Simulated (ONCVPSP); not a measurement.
Building the ONCV potential for neptunium (LDA (Perdew-Zunger), scalar-relativistic).

| Item | Value |
| --- | --- |
| Element | neptunium |
| Generator | ONCVPSP 4.0.1 |
| Type | optimised norm-conserving Vanderbilt (ONCV) |
| Functional | LDA (Perdew-Zunger) |
| Relativity | scalar-relativistic |
| Frozen core | [Xe] 4f14 |
| Valence charge | 25 |
| Reference configuration | 5d10 5f4 6s2 6p6 6d1 (charge +2) |
| Partial waves | 6s: rc 1.70 bohr, ncon 5, nbas 10, qcut 4.1 1/bohr, 2 projectors, debl 3.3 Ha; 6p: rc 2.05 bohr, ncon 4, nbas 7, qcut 4.2 1/bohr, 3 projectors, debl 0.6 Ha; 5d+6d: rc 1.15 bohr, ncon 3, nbas 8, qcut 14 1/bohr, 2 projectors; 5f: rc 1.15 bohr, ncon 4, nbas 8, qcut 9.4 1/bohr, local |
| Local potential | the f channel |
| Core correction | none |

In the p channel the program set the typed energies aside and used -1.377, 0.250, 0.850 Ha.

All-electron outer shells of the reference configuration (LDA (Perdew-Zunger), scalar-relativistic, ld1.x):

| shell | level (eV) | outermost node (bohr) | outermost maximum (bohr) |
| --- | --- | --- | --- |
| 5d | -118.07 | 0.42 | 0.78 |
| 6s | -63.60 | 0.76 | 1.31 |
| 6p | -37.47 | 0.87 | 1.58 |
| 5f | -17.75 | 0.43 | 1.02 |
| 6d | -14.55 | 1.04 | 2.24 |

Calculated quality:

```
Cutoffs needed      : 156 Ha and 203 Ha (the cutoffs (Ha) at which the residual kinetic energy of the hardest occupied pseudo-wave falls to 1 and 0.1 mHa per electron)
Ghost test          : ghosts flagged at negative energy: s at -15.8 eV; GHOST(+) flagged for p at 125.9 eV; a true bound ghost makes a file unfit for plane-wave use
Configuration tests : 3 of 4 tests not solved or not reliable
```

Generation and tests took about 4.5 s on one core of a shared server CPU.
